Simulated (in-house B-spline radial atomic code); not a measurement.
Settings and results of a run for Ac IV (Ac3+). Computed with an all-electron radial atomic-structure program (B-spline basis): Dirac-Kohn-Sham BLYP, spherical fractional occupations, Fermi nucleus of rms radius 5.66974 fm.

Command:
```bash
python run_scf.py task.json out
```
Settings (nuclear radius in fm, mass in u):
```
Z                89
configuration    [Xe] 4f14 5d10 6s2 6p6
hamiltonian      dirac
method           b88,lyp
spin_polarised   False
nucleus          fermi
rms_radius       5.66974
atomic_mass      227.02775
speed_of_light   137.035999084
```

Output (hartree, bohr):
```
 radial grid: 77 intervals, B-splines of order 8, outer radius 51.8919 bohr

 iter        energy (Eh)    residual
    1      -25770.162315    1.31e+00
    2      -25772.877329    1.51e-01
    3      -25773.383845    4.22e-02
    4      -25773.426868    1.71e-02
    5      -25773.430196    4.93e-03
    6      -25773.430919    9.09e-04
    7      -25773.430939    1.16e-04
    8      -25773.430939    2.03e-05
    9      -25773.430939    1.31e-06
   10      -25773.430939    2.74e-08

 total energy                    -25773.43094
 kinetic                           31003.3105
 electron-nucleus                 -65941.9191
 Hartree                            9616.1910
 exchange-correlation               -451.0134

 first-order corrections (not in the total)
   Gaunt                            37.2859
   retardation                      -3.9437
   frequency dependence             -0.8422
   self-energy                      29.4456
   Uehling                          -6.9919
   Wichmann-Kroll                    0.3577
   recoil                            0.0359

 orbital      occ     eigenvalue          <r>       <r^2>       <1/r>     <1/r^2>     <1/r^3>       r_max    small
 1s1/2      2.000     -3924.3791     0.014335  0.00028743     115.591     35650.2           -    0.008617  1.18e-01
 2s1/2      2.000      -724.4299    0.0594574  0.00425699     29.0298     5507.94           -     0.05105  2.76e-02
 2p1/2      2.000      -698.4127    0.0483225  0.00295027     29.0039     1755.91           -     0.03671  2.78e-02
 2p3/2      4.000      -578.9667    0.0581434  0.00411956     21.9319     660.061     31339.4     0.04526  2.38e-02
 3s1/2      2.000      -181.2064     0.154653   0.0275238     10.5983     1292.27           -      0.1439  9.42e-03
 3p1/2      2.000      -169.2581     0.145494   0.0247915     10.5131     425.037           -      0.1334  9.38e-03
 3p3/2      4.000      -141.9860      0.16323   0.0309692     8.64927      162.25     7671.42      0.1504  8.22e-03
 3d3/2      4.000      -122.6072     0.141038   0.0233439     8.55235     92.0911     1358.38       0.116  8.11e-03
 3d5/2      6.000      -116.9794     0.146321    0.024997     8.16354     82.1196     1064.94      0.1206  7.81e-03
 4s1/2      2.000       -45.5992     0.337641    0.128835     4.53446     348.295           -       0.321  3.37e-03
 4p1/2      2.000       -40.2486     0.336539    0.129028     4.42706     113.158           -      0.3172  3.27e-03
 4p3/2      4.000       -33.2617     0.372403    0.157562     3.78438     43.6216     1980.16      0.3507  2.82e-03
 4d3/2      4.000       -24.6118     0.370991    0.158721     3.60023     23.5864     326.359      0.3392  2.61e-03
 4d5/2      6.000       -23.3163     0.381958    0.168008     3.46378     21.0342     249.265      0.3491  2.50e-03
 5s1/2      2.000       -10.3970     0.714874    0.571489     1.98159     85.9607           -      0.6751  1.04e-03
 5p1/2      2.000        -8.3784     0.747693    0.628019     1.86934      26.486           -      0.6975  9.46e-04
 5p3/2      4.000        -6.8083     0.827867    0.769541     1.63412     10.3656     442.791      0.7698  7.97e-04
 4f5/2      6.000       -11.9802     0.376108    0.166559     3.18021     12.3321     59.8401      0.2999  2.16e-03
 4f7/2      8.000       -11.6539     0.381675    0.171389     3.12884     11.8985     56.2249      0.3042  2.11e-03
 5d3/2      4.000        -3.8565     0.944467     1.01451     1.40336     4.76296     58.3171      0.8438  6.12e-04
 5d5/2      6.000        -3.6292     0.973985     1.07898     1.35354     4.24344     43.9252      0.8684  5.79e-04
 6s1/2      2.000        -2.2646      1.59151     2.82516     0.83083     17.0849           -       1.462  2.46e-04
 6p1/2      2.000        -1.6965      1.77915     3.54572     0.73518     4.65464           -       1.604  1.96e-04
 6p3/2      4.000        -1.4376      1.99043     4.43426     0.64559     1.82998     71.5979       1.791  1.58e-04
```

Run time, properties included: 2.7 s on 1 thread of Arm Neoverse V1, with other jobs on the host.

For the Dirac Hamiltonian the kinetic term is c α·p + (β - 1)c².
